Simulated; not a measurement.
Results of a calculation; reference values are marked as such.
Task: These are the eigenvalues of the occupied orbitals of an atom or ion with whole-number occupations (hartree). Code: a radial shooting solver on a logarithmic mesh with Libxc functionals. Model: scalar-relativistic Kohn-Sham, r2SCAN, spin-polarised, spherical densities, finite nucleus; meta-GGA in the generalised Kohn-Sham scheme; Fermi nuclear charge, rms radius of each element as measured or else 0.836 A^(1/3) + 0.57 fm.

| orbital | eigenvalue |
|---|---|
| 1s down | -6413.615 |
| 1s up | -6413.615 |
| 2s up | -1290.633 |
| 2s down | -1290.632 |
| 2p up | -996.1780 |
| 2p down | -996.1767 |
| 3s up | -348.9726 |
| 3s down | -348.9181 |
| 3p up | -269.7682 |
| 3p down | -269.7071 |
| 3d up | -217.7089 |
| 3d down | -217.6611 |
| 4s up | -103.6386 |
| 4s down | -103.6140 |
| 4p up | -77.89200 |
| 4p down | -77.87951 |
| 4d up | -57.96839 |
| 4d down | -57.95009 |
| 4f up | -38.96102 |
| 4f down | -38.91643 |
| 5s up | -31.78542 |
| 5s down | -31.65131 |
| 5p up | -23.32125 |
| 5p down | -23.14501 |
| 5d up | -16.09547 |
| 5d down | -15.90529 |
| 6s up | -11.16145 |
| 6s down | -11.05059 |
| 5f up | -9.30212 |
| 5f down | -9.12279 |
| 6p up | -8.57590 |
| 6p down | -8.50827 |

Which element is it, and in what charge state? The configuration may be excited. Open shells, if any, are filled with parallel spins first.

Result: Z = 108, hassium, charge +12: Hs12+ in [Rn] 5f10. The list shows which subshells hold electrons but not how many an open one holds; the 1s level, -6413.6 hartree, gives Z - s = 113.3 by -(Z - s)^2/2, which with screening and relativity narrows Z to a few neighbours, and the depths of the outer levels then fix element, charge and occupations together.

Time and hardware: the run behind this took 0.28 s on one thread (processor not recorded).
